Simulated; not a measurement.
Isolated molecules relaxed with PBE0-D4/def2-TZVP; ΔE leaves out vibrations. CCSD(T)/CBS is the MP2 limit (def2-TZVPP, def2-QZVPP) plus CCSD(T) − MP2 in def2-TZVPP, frozen cores. DFT in def2-TZVPP. Each species was taken in one conformer, which may not be the lowest.

Reaction (ligand exchange at the Si–C bond): `[SiH3]C1(Cl)C[SiH2]1` + `OC(O)=S` → `OC(=S)O[SiH3]` + `ClC1C[SiH2]1`

| level | ΔE (kcal/mol) |
| --- | --- |
| r2SCAN-D4 | -20.2 |
| ωB97M-V | -20.4 |
| r2SCAN | -20.4 |
| PBE0 | -19.7 |

Q: What does CCSD(T)/CBS give? (Estimate.)

A: The calculation gave: -20.2 kcal/mol. The listed levels differ from it by 0.0, -0.2, -0.2, 0.5 kcal/mol.

Largest T1 diagnostic among the species: 0.016.

The D4 term adds +1.2 kcal/mol with B3LYP and +0.7 kcal/mol with PBE0; it sums over pairs of atoms, weighted by their polarisabilities, and B3LYP, whose exchange is more repulsive, gets the larger term. In def2-TZVPP, CCSD(T) changes the Hartree–Fock value by +4.4 kcal/mol (the triples alone add +0.6 kcal/mol) and MP2 changes it by +4.6 kcal/mol. From PBE to PBE0 (25 % exact exchange), in def2-TZVPP and without D4, ΔE moves by −0.9 kcal/mol.

B3LYP here is the variant with VWN-RPA as its local correlation; programs differ in this.

CCSD(T)/CBS has its own doubt, a few kJ/mol and more with outer-core shells, so smaller differences from it don't rank the levels.

Wall-clock times of runs on species here (6 to 12 atoms): PBE0-D4/def2-TZVPP single point (4 runs), 1.2 to 4.9 s each; r2SCAN-D4/def2-TZVPP single point (4 runs), 1.9 to 7 s each; PBE0-D4/def2-TZVP relaxation (4 runs), 9 to 41 s each; CCSD(T)/def2-TZVPP single point (4 runs), 15 s to 3.9 min each. They ran on 2 to 4 threads of various Arm Neoverse and Intel Xeon processors. The hosts were shared, and the program was a development build.
